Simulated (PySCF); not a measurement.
PySCF job for Be(NMe2)(SH) (C2H7BeNS), SMILES [Be]([N](C)C)[SH], r2SCAN/def2-TZVP. The structure is a stationary point at r2SCAN-D4/def2-SVP. The structure was generated by enumeration; whether it is a known compound was not checked. The values are those of a single conformer.

```python
import numpy as np
from pyscf import gto, scf, dft, lo
from pyscf.data import radii
from pyscf.prop.polarizability import rks as pol

mol = gto.M(
    atom='''
    Be   -0.45400662    0.02156228    0.00000000
    N     1.05199915    0.00672231   -0.00000000
    C     1.85631405   -0.00550039    1.20529855
    C     1.85631404   -0.00550039   -1.20529855
    H     2.49737919   -0.90873756    1.26203750
    H     2.52924993    0.87433736    1.25717242
    H     1.22030096    0.00875256    2.10497198
    H     2.52924992    0.87433735   -1.25717243
    H     2.49737919   -0.90873755   -1.26203749
    H     1.22030096    0.00875255   -2.10497197
    S    -2.36378402    0.07829240    0.00000000
    H    -2.49705203   -1.26868366    0.00000000
    ''',
    basis='def2-TZVP',
    charge=0,
    spin=0,
    symmetry=True,
    max_memory=1600,
    verbose=4,
)
mf = dft.RKS(mol, xc='r2scan').density_fit(auxbasis='def2-universal-jkfit')
mf.grids.level = 4
mf.conv_tol = 1e-10
mf.max_cycle = 100
mf.kernel()
mf.analyze()

# [left out here: the lines that compute and print the populations, bond orders and multipoles]
```

Log of the run:

```
PySCF version 2.14.0

[INPUT] verbose = 4
[INPUT] num. atoms = 12
[INPUT] num. electrons = 46
[INPUT] charge = 0
[INPUT] spin (= nelec alpha-beta = 2S) = 0
[INPUT] symmetry True subgroup None
[INPUT] Mole.unit = angstrom
[INPUT] Symbol           X                Y                Z      unit          X                Y                Z       unit  Magmom
[INPUT]  1 Be    -0.454006620000   0.021562280000   0.000000000000 AA   -0.857948170539   0.040746803821   0.000000000000 Bohr   0.0
[INPUT]  2 N      1.051999150000   0.006722310000   0.000000000000 AA    1.987990276775   0.012703324824   0.000000000000 Bohr   0.0
[INPUT]  3 C      1.856314050000  -0.005500390000   1.205298550000 AA    3.507925155682  -0.010394230678   2.277684157835 Bohr   0.0
[INPUT]  4 C      1.856314040000  -0.005500390000  -1.205298550000 AA    3.507925136785  -0.010394230678  -2.277684157835 Bohr   0.0
[INPUT]  5 H      2.497379190000  -0.908737560000   1.262037500000 AA    4.719362698288  -1.717265107506   2.384905233931 Bohr   0.0
[INPUT]  6 H      2.529249930000   0.874337360000   1.257172420000 AA    4.779589668275   1.652258150875   2.375711565157 Bohr   0.0
[INPUT]  7 H      1.220300960000   0.008752560000   2.104971980000 AA    2.306034603944   0.016539941289   3.977820542083 Bohr   0.0
[INPUT]  8 H      2.529249920000   0.874337350000  -1.257172430000 AA    4.779589649378   1.652258131978  -2.375711584054 Bohr   0.0
[INPUT]  9 H      2.497379190000  -0.908737550000  -1.262037490000 AA    4.719362698288  -1.717265088608  -2.384905215034 Bohr   0.0
[INPUT] 10 H      1.220300960000   0.008752550000  -2.104971970000 AA    2.306034603944   0.016539922392  -3.977820523186 Bohr   0.0
[INPUT] 11 S     -2.363784020000   0.078292400000   0.000000000000 AA   -4.466904415423   0.147951193635   0.000000000000 Bohr   0.0
[INPUT] 12 H     -2.497052030000  -1.268683660000   0.000000000000 AA   -4.718744455489  -2.397464656111   0.000000000000 Bohr   0.0

nuclear repulsion = 178.795824589479
point group symmetry = Cs
symmetry origin: [-3.69728997e-09  2.46486016e-09  4.10810024e-10]
symmetry axis x: [1.00000000e+00 1.49771530e-09 6.85551447e-10]
symmetry axis y: [ 1.49771530e-09 -1.00000000e+00  1.17398497e-10]
symmetry axis z: [ 6.85551447e-10 -1.17398509e-10 -1.00000000e+00]
num. orbitals of irrep A' = 114
num. orbitals of irrep A" = 77
number of shells = 83
number of NR pGTOs = 285
number of NR cGTOs = 191
basis = def2-TZVP
ecp = {}


******** <class 'pyscf.df.df_jk.DFSymAdaptedRKS'> ********
method = DFSymAdaptedRKS
initial guess = minao
damping factor = 0
level_shift factor = 0
DIIS = <class 'pyscf.scf.diis.CDIIS'>
diis_start_cycle = 1
diis_space = 8
diis_damp = 0
SCF conv_tol = 1e-10
SCF conv_tol_grad = None
SCF max_cycles = 100
direct_scf = False
XC library pyscf.dft.libxc version 7.1.2
    S. Lehtola, C. Steigemann, M. J. T. Oliveira, and M. A. L. Marques,  SoftwareX 7, 1–5 (2018)
XC functionals = r2scan
    J. W. Furness, A. D. Kaplan, J. Ning, J. P. Perdew, and J. Sun,  J. Phys. Chem. Lett. 11, 8208–8215 (2020)
    J. W. Furness, A. D. Kaplan, J. Ning, J. P. Perdew, and J. Sun,  J. Phys. Chem. Lett. 11, 9248–9248 (2020)
    J. W. Furness, A. D. Kaplan, J. Ning, J. P. Perdew, and J. Sun,  J. Phys. Chem. Lett. 11, 8208–8215 (2020)
    J. W. Furness, A. D. Kaplan, J. Ning, J. P. Perdew, and J. Sun,  J. Phys. Chem. Lett. 11, 9248–9248 (2020)
radial grids:
    Treutler-Ahlrichs [JCP 102, 346 (1995); DOI:10.1063/1.469408] (M4) radial grids

becke partition: Becke, JCP 88, 2547 (1988); DOI:10.1063/1.454033
pruning grids: <function nwchem_prune>
grids dens level: 4
symmetrized grids: True
atomic radii adjust function: <function treutler_atomic_radii_adjust>
small_rho_cutoff = 0
Freeze 0 electrons in irreps []
    46 free electrons in irreps A' A"
Set gradient conv threshold to 1e-05
Initial guess from minao.
tot grids = 251616
init E= -548.240253865907
HOMO (A') = -0.286334370384033  LUMO (A') = -0.0605367783498982  gap/eV = 6.14427
cycle= 1 E= -548.056707927855  delta_E= 0.184  |g|= 0.498  |ddm|= 2.57
HOMO (A') = -0.100660879967513  LUMO (A') = 0.0117495536754629  gap/eV = 3.05884
cycle= 2 E= -547.924346194204  delta_E= 0.132  |g|= 0.891  |ddm|= 1.16
HOMO (A') = -0.206497699128526  LUMO (A') = -0.00689570071980715  gap/eV = 5.43145
cycle= 3 E= -548.117048766313  delta_E= -0.193  |g|= 0.158  |ddm|= 0.778
HOMO (A') = -0.197436119365932  LUMO (A') = -0.0143176360541616  gap/eV = 4.98291
cycle= 4 E= -548.122892704586  delta_E= -0.00584  |g|= 0.0386  |ddm|= 0.137
HOMO (A') = -0.198907160532976  LUMO (A') = -0.0141518456518223  gap/eV = 5.02745
cycle= 5 E= -548.123160009186  delta_E= -0.000267  |g|= 0.0119  |ddm|= 0.0328
HOMO (A') = -0.198535029774696  LUMO (A') = -0.0137360872963942  gap/eV = 5.02864
cycle= 6 E= -548.123195003198  delta_E= -3.5e-05  |g|= 0.00343  |ddm|= 0.0115
HOMO (A') = -0.198821035833738  LUMO (A') = -0.0139318740810741  gap/eV = 5.03109
cycle= 7 E= -548.123198283435  delta_E= -3.28e-06  |g|= 0.000727  |ddm|= 0.00326
[...]
pop of  1 N 2px           1.44490
pop of  1 N 2py           1.74266
pop of  1 N 2pz           1.11732
pop of  1 N 3px           0.00283
pop of  1 N 3py           0.03630
pop of  1 N 3pz           0.00311
pop of  1 N 4px           0.00411
pop of  1 N 4py           0.00182
pop of  1 N 4pz           0.00043
pop of  1 N 3dxy          0.00362
pop of  1 N 3dyz          0.00012
pop of  1 N 3dz^2         0.00211
pop of  1 N 3dxz          0.00119
pop of  1 N 3dx2-y2       0.00407
pop of  1 N 4dxy          0.00206
pop of  1 N 4dyz          0.00009
pop of  1 N 4dz^2         0.00038
pop of  1 N 4dxz          0.00053
pop of  1 N 4dx2-y2       0.00099
pop of  1 N 4f-3          0.00062
pop of  1 N 4f-2          0.00000
pop of  1 N 4f-1          0.00006
pop of  1 N 4f+0          0.00007
pop of  1 N 4f+1          0.00055
pop of  1 N 4f+2          0.00026
pop of  1 N 4f+3          0.00085
pop of  2 C 1s            1.99991
pop of  2 C 2s            1.03717
pop of  2 C 3s            0.00279
pop of  2 C 4s            0.00132
pop of  2 C 5s            0.00008
pop of  2 C 2px           1.06291
pop of  2 C 2py           1.13095
pop of  2 C 2pz           0.97405
pop of  2 C 3px           0.00239
pop of  2 C 3py           0.00393
pop of  2 C 3pz           0.00371
pop of  2 C 4px           0.00074
pop of  2 C 4py           0.00033
pop of  2 C 4pz           0.00042
pop of  2 C 3dxy          0.00204
pop of  2 C 3dyz          0.00142
pop of  2 C 3dz^2         0.00129
pop of  2 C 3dxz          0.00161
pop of  2 C 3dx2-y2       0.00068
pop of  2 C 4dxy          0.00012
pop of  2 C 4dyz          0.00000
pop of  2 C 4dz^2         0.00020
pop of  2 C 4dxz          0.00024
pop of  2 C 4dx2-y2       0.00007
pop of  2 C 4f-3          0.00004
pop of  2 C 4f-2          0.00001
pop of  2 C 4f-1          0.00010
pop of  2 C 4f+0          0.00003
pop of  2 C 4f+1          0.00115
pop of  2 C 4f+2          0.00005
pop of  2 C 4f+3          0.00082
pop of  3 C 1s            1.99991
pop of  3 C 2s            1.03717
pop of  3 C 3s            0.00279
pop of  3 C 4s            0.00132
pop of  3 C 5s            0.00008
pop of  3 C 2px           1.06291
pop of  3 C 2py           1.13095
pop of  3 C 2pz           0.97405
pop of  3 C 3px           0.00239
pop of  3 C 3py           0.00393
pop of  3 C 3pz           0.00371
pop of  3 C 4px           0.00074
pop of  3 C 4py           0.00033
pop of  3 C 4pz           0.00042
pop of  3 C 3dxy          0.00204
pop of  3 C 3dyz          0.00142
pop of  3 C 3dz^2         0.00129
pop of  3 C 3dxz          0.00161
pop of  3 C 3dx2-y2       0.00068
pop of  3 C 4dxy          0.00012
pop of  3 C 4dyz          0.00000
pop of  3 C 4dz^2         0.00020
pop of  3 C 4dxz          0.00024
pop of  3 C 4dx2-y2       0.00007
pop of  3 C 4f-3          0.00004
pop of  3 C 4f-2          0.00001
pop of  3 C 4f-1          0.00010
pop of  3 C 4f+0          0.00003
pop of  3 C 4f+1          0.00115
pop of  3 C 4f+2          0.00005
pop of  3 C 4f+3          0.00082
pop of  4 H 1s            0.89516
pop of  4 H 2s            0.00400
pop of  4 H 3s            0.00249
pop of  4 H 2px           0.00031
pop of  4 H 2py           0.00056
pop of  4 H 2pz           0.00012
pop of  5 H 1s            0.89434
pop of  5 H 2s            0.00401
pop of  5 H 3s            0.00250
pop of  5 H 2px           0.00033
pop of  5 H 2py           0.00053
pop of  5 H 2pz           0.00012
pop of  6 H 1s            0.88135
pop of  6 H 2s            0.00445
pop of  6 H 3s            0.00215
pop of  6 H 2px           0.00022
pop of  6 H 2py           0.00010
pop of  6 H 2pz           0.00060
pop of  7 H 1s            0.89434
pop of  7 H 2s            0.00401
pop of  7 H 3s            0.00250
pop of  7 H 2px           0.00033
pop of  7 H 2py           0.00053
pop of  7 H 2pz           0.00012
pop of  8 H 1s            0.89516
pop of  8 H 2s            0.00400
pop of  8 H 3s            0.00249
pop of  8 H 2px           0.00031
pop of  8 H 2py           0.00056
pop of  8 H 2pz           0.00012
pop of  9 H 1s            0.88135
pop of  9 H 2s            0.00445
pop of  9 H 3s            0.00215
pop of  9 H 2px           0.00022
pop of  9 H 2py           0.00010
pop of  9 H 2pz           0.00060
pop of  10 S 1s           1.99999
pop of  10 S 2s           1.99977
pop of  10 S 3s           1.77373
pop of  10 S 4s           0.00475
pop of  10 S 5s           0.00020
pop of  10 S 2px          1.99991
pop of  10 S 2py          1.99988
pop of  10 S 2pz          1.99992
pop of  10 S 3px          1.68484
pop of  10 S 3py          1.25611
pop of  10 S 3pz          1.93230
pop of  10 S 4px          0.00201
pop of  10 S 4py          0.00828
pop of  10 S 4pz          0.00481
pop of  10 S 5px          0.00275
pop of  10 S 5py          0.00016
pop of  10 S 5pz          0.00019
pop of  10 S 6px          0.00043
pop of  10 S 6py          0.00048
pop of  10 S 6pz          0.00039
pop of  10 S 3dxy         0.00838
pop of  10 S 3dyz         0.00178
pop of  10 S 3dz^2        0.00776
pop of  10 S 3dxz         0.00655
pop of  10 S 3dx2-y2      0.02021
pop of  10 S 4dxy         0.00240
pop of  10 S 4dyz         0.00011
pop of  10 S 4dz^2        0.00053
pop of  10 S 4dxz         0.00153
pop of  10 S 4dx2-y2      0.00128
pop of  10 S 4f-3         0.00046
pop of  10 S 4f-2         0.00000
pop of  10 S 4f-1         0.00046
pop of  10 S 4f+0         0.00075
pop of  10 S 4f+1         0.00115
pop of  10 S 4f+2         0.00013
pop of  10 S 4f+3         0.00098
pop of  11 H 1s           0.87153
pop of  11 H 2s           0.00739
pop of  11 H 3s           0.00130
pop of  11 H 2px          0.00081
pop of  11 H 2py          0.00379
pop of  11 H 2pz          0.00097
 [note: PySCF takes these on meta-Lowdin orbitals]
 ** Mulliken atomic charges  **
charge of    0Be =      1.23380
charge of    1N =     -0.77473
charge of    2C =     -0.23060
charge of    3C =     -0.23060
charge of    4H =      0.09736
charge of    5H =      0.09816
charge of    6H =      0.11113
charge of    7H =      0.09816
charge of    8H =      0.09736
charge of    9H =      0.11113
charge of   10S =     -0.72538
charge of   11H =      0.11420
Dipole moment(X, Y, Z, Debye):  1.69299, -0.79270,  0.00000
Mulliken charges [ 0.1735 -0.0715 -0.2574 -0.2574  0.0957  0.0966  0.1095  0.0966  0.0957
  0.1095 -0.3429  0.1521] spin [0. 0. 0. 0. 0. 0. 0. 0. 0. 0. 0. 0.]
lowdin charges [-0.2444 -0.0433 -0.3177 -0.3177  0.1084  0.1086  0.1225  0.1086  0.1084
  0.1225  0.167   0.0769] spin [0. 0. 0. 0. 0. 0. 0. 0. 0. 0. 0. 0.]
meta_lowdin charges [ 1.2338 -0.7747 -0.2306 -0.2306  0.0974  0.0982  0.1111  0.0982  0.0974
  0.1111 -0.7254  0.1142] spin [0. 0. 0. 0. 0. 0. 0. 0. 0. 0. 0. 0.]
IAO charges [ 1.4759 -0.9378 -0.3009 -0.3009  0.1175  0.1187  0.1403  0.1187  0.1175
  0.1403 -0.7965  0.1074] spin [0. 0. 0. 0. 0. 0. 0. 0. 0. 0. 0. 0.]
bond order Be1-N2: Mayer 1.428, Wiberg (Lowdin) 1.244
bond order Be1-C3: Mayer 0.045, Wiberg (Lowdin) 0.196
bond order N2-C3: Mayer 0.948, Wiberg (Lowdin) 1.357
bond order Be1-C4: Mayer 0.045, Wiberg (Lowdin) 0.196
bond order N2-C4: Mayer 0.948, Wiberg (Lowdin) 1.357
bond order C3-C4: Mayer 0.006, Wiberg (Lowdin) 0.189
bond order C3-H5: Mayer 0.957, Wiberg (Lowdin) 0.916
bond order C3-H6: Mayer 0.958, Wiberg (Lowdin) 0.916
bond order C3-H7: Mayer 0.973, Wiberg (Lowdin) 0.906
bond order C4-H8: Mayer 0.958, Wiberg (Lowdin) 0.916
bond order C4-H9: Mayer 0.957, Wiberg (Lowdin) 0.916
bond order C4-H10: Mayer 0.973, Wiberg (Lowdin) 0.906
bond order Be1-S11: Mayer 1.183, Wiberg (Lowdin) 1.747
bond order Be1-H12: Mayer 0.023, Wiberg (Lowdin) 0.125
bond order S11-H12: Mayer 0.933, Wiberg (Lowdin) 0.980
dipole / D [ 1.693  -0.7927  0.    ] traceless quadrupole (Buckingham) / D A [[-4.5966  3.8174  0.    ]
 [ 3.8174  2.9593  0.    ]
 [ 0.      0.      1.6373]]
ESP charges [ 0.3784 -0.0494 -0.5464 -0.5464  0.1623  0.1761  0.1594  0.1761  0.1623
  0.1594 -0.3828  0.151 ]
Isotropic polarizability 70.5461592653
Polarizability anisotropy 31.5289360615
```

Self-consistency was reached.

Cost: very roughly 4 core-minutes.
